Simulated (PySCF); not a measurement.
**Cm (curium, neutral): PBE calculation**

Configuration: [Rn] 5f8 6d1 7s1, one real determinant (an excited configuration). All numbers are calculated (PySCF 2.14, the spin-free X2C one-electron Hamiltonian (Gaussian nucleus), in cc-pVDZ-X2C (9s8p6d4f1g, 100 functions)).

```
Total energy                                                  : -31228.46 hartree
One-electron energy                                           : -42334.44 hartree
Hartree (Coulomb) energy                                      : 11634.07 hartree
Exchange-correlation energy                                   : -528.09 hartree
⟨S²⟩                                                          : 20.0021
⟨L²⟩                                                          : 18.052
Sum of ⟨r⟩                                                    : 57.76 bohr
Sum of ⟨r²⟩                                                   : 90.31 bohr²
Traceless quadrupole moment −½Σ⟨3z² − r²⟩ along its main axis : -2.99 e·bohr²
Langevin diamagnetic susceptibility                           : -71.5 ×10⁻⁶ cm³/mol
Time after the integrals                                      : about 8 core-seconds
```

| shell | electrons | mean orbital energy (eV) | spread (eV) | rms radius, mean of both spins (bohr) |
| --- | --- | --- | --- | --- |
| 1s α | 1 | -127994.9 | 0 | 0.0143 |
| 1s β | 1 | -127994.9 | 0 | 0.0143 |
| 2s α | 1 | -24317.9 | 0 | 0.0579 |
| 2s β | 1 | -24317.9 | 0 | 0.0579 |
| 2p α | 3 | -20101.5 | 0.090 | 0.0552 |
| 2p β | 3 | -20101.5 | 0.077 | 0.0552 |
| 3s α | 1 | -6224.8 | 0 | 0.148 |
| 3s β | 1 | -6224.1 | 0 | 0.148 |
| 3p α | 3 | -5059.7 | 0.464 | 0.154 |
| 3p β | 3 | -5059.0 | 0.337 | 0.154 |
| 3d α | 5 | -4028.1 | 0.372 | 0.142 |
| 3d β | 5 | -4027.5 | 0.288 | 0.142 |
| 4s α | 1 | -1623.8 | 0 | 0.318 |
| 4s β | 1 | -1623.4 | 0 | 0.318 |
| 4p α | 3 | -1240.8 | 0.725 | 0.343 |
| 4p β | 3 | -1240.4 | 0.654 | 0.343 |
| 4d α | 5 | -852.96 | 0.670 | 0.359 |
| 4d β | 5 | -852.55 | 0.605 | 0.359 |
| 4f α | 7 | -462.95 | 0.857 | 0.354 |
| 4f β | 7 | -462.30 | 0.695 | 0.354 |
| 5s α | 1 | -365.88 | 0 | 0.650 |
| 5s β | 1 | -363.73 | 0 | 0.650 |
| 5p α | 3 | -244.31 | 1.513 | 0.731 |
| 5p β | 3 | -241.55 | 0.981 | 0.731 |
| 5d α | 5 | -115.96 | 1.328 | 0.860 |
| 5d β | 5 | -112.60 | 0.825 | 0.860 |
| 6s α | 1 | -52.170 | 0 | 1.44 |
| 6s β | 1 | -48.796 | 0 | 1.44 |
| 6p α | 3 | -23.575 | 0.820 | 1.83 |
| 6p β | 3 | -20.865 | 0.123 | 1.83 |
| 7s α | 1 | -3.907 | 0 | 4.32 |
| 5f α | 7 | -3.216 | 1.515 | 1.47 |
| 6d α | 1 | -1.322 | 0 | 3.80 |
| 5f β | 1 | -0.057 | 0 | 1.47 |

⟨L²⟩ = 18.05 against 30 for a pure H term, so this real determinant mixes terms. Spin-orbit coupling, absent here, splits the open shell strongly.

Densities and radii are taken from the X2C orbitals without a picture-change correction, which distorts them close to the nucleus.
